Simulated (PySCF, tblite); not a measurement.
Isomers of C4H10ClPSi2. Calculated harmonic vibrations of the isolated species, GFN2-xTB (tblite), most abundant isotopes, no scaling. Against measured fundamentals such values can be off by several per cent, at times by over 20. Modes of hydrogen on phosphorus and silicon can be 10 to 20 % off. One conformer each.

Electronic energies: PBE0/pcSseg-1 single points on the GFN2-xTB geometries (PySCF, gas phase).

```tsv
SMILES	electronic energy, lowest = 0 (kcal/mol)
C#CCC[Si@H](P)[SiH2]Cl	10.7
C[C@@H](Cl)[Si@@H](P)C#C[SiH3]	26.5
C=C1[C@@H](Cl)[SiH2]C[Si@H]1P	2.3
C[SiH2][C@@]1(Cl)C=C[Si@@H]1P	17.5
C=C/C(=C/[SiH3])[Si@H](P)Cl	0.0
C[C@@H](Cl)[Si@H](P)C#C[SiH3]	26.5
C[SiH2][C@@]1(Cl)C=C[Si@H]1P	18.0
```

Problem. How do GFN2-xTB zero-point energies change the relative energies?

Solution. 
```csv
SMILES,ZPE (kcal/mol),of it from modes above 1550 cm⁻¹,electronic (kcal/mol),"with ZPE, lowest = 0 (kcal/mol)",lowest mode (cm⁻¹),rings
C=C/C(=C/[SiH3])[Si@H](P)Cl,72.3,41.6,0.0,0.0,34,0
C=C1[C@@H](Cl)[SiH2]C[Si@H]1P,74.9,40.3,2.3,4.9,44,1
C#CCC[Si@H](P)[SiH2]Cl,74.0,41.1,10.7,12.5,20,0
C[SiH2][C@@]1(Cl)C=C[Si@@H]1P,73.8,40.4,17.5,19.0,44,1
C[SiH2][C@@]1(Cl)C=C[Si@H]1P,73.7,40.3,18.0,19.4,18,1
C[C@@H](Cl)[Si@H](P)C#C[SiH3],72.0,39.9,26.5,26.1,4,0
C[C@@H](Cl)[Si@@H](P)C#C[SiH3],71.9,39.8,26.5,26.1,13i,0
```

The zero-point energies span 3.0 kcal/mol, from `C[C@@H](Cl)[Si@@H](P)C#C[SiH3]` to `C=C1[C@@H](Cl)[SiH2]C[Si@H]1P`. Slightly imaginary modes are left out of the zero-point energy: `C[C@@H](Cl)[Si@@H](P)C#C[SiH3]` 12.8i cm⁻¹. The order is unchanged, ties at the printed digit aside.

Problem. And how do the electronic energies of GFN2-xTB itself compare?

Solution. `C=C/C(=C/[SiH3])[Si@H](P)Cl` 0.0; `C=C1[C@@H](Cl)[SiH2]C[Si@H]1P` 13.0; `C#CCC[Si@H](P)[SiH2]Cl` 8.3; `C[SiH2][C@@]1(Cl)C=C[Si@@H]1P` 29.1; `C[SiH2][C@@]1(Cl)C=C[Si@H]1P` 29.0; `C[C@@H](Cl)[Si@H](P)C#C[SiH3]` 30.0; `C[C@@H](Cl)[Si@@H](P)C#C[SiH3]` 29.7 kcal/mol, lowest = 0. Against the energies above, taken from the same isomer `C=C/C(=C/[SiH3])[Si@H](P)Cl`, the largest difference is 11.6 kcal/mol.

Problem. What do entropy and thermal enthalpy add at 298.15 K and 1 bar (rigid rotor, harmonic oscillator, one conformer each)?

Solution. 
| SMILES | point group | symmetry number | S (cal/(mol K)) | H − H(0) (kcal/mol) | ZPE + H − H(0) − TS (kcal/mol) |
| --- | --- | --- | --- | --- | --- |
| C=C/C(=C/[SiH3])[Si@H](P)Cl | C1 | 1 | 115.2 | 8.82 | 46.8 |
| C=C1[C@@H](Cl)[SiH2]C[Si@H]1P | C1 | 1 | 106.5 | 7.90 | 51.1 |
| C[SiH2][C@@]1(Cl)C=C[Si@@H]1P | C1 | 1 | 113.2 | 8.62 | 48.6 |

Not tabulated: `C#CCC[Si@H](P)[SiH2]Cl` (lowest mode only 20 cm⁻¹); `C[SiH2][C@@]1(Cl)C=C[Si@H]1P` (lowest mode only 18 cm⁻¹); `C[C@@H](Cl)[Si@H](P)C#C[SiH3]` (lowest mode only 4 cm⁻¹); `C[C@@H](Cl)[Si@@H](P)C#C[SiH3]` (lowest mode only 13i cm⁻¹).

Wall times with 18 atoms in the input: PBE0/pcSseg-1 NMR shielding in PySCF (7 runs), 47 to 60 s each. They ran on one thread of Arm Neoverse V1. The times give a sense of scale. The hosts were shared, so the times are rough.
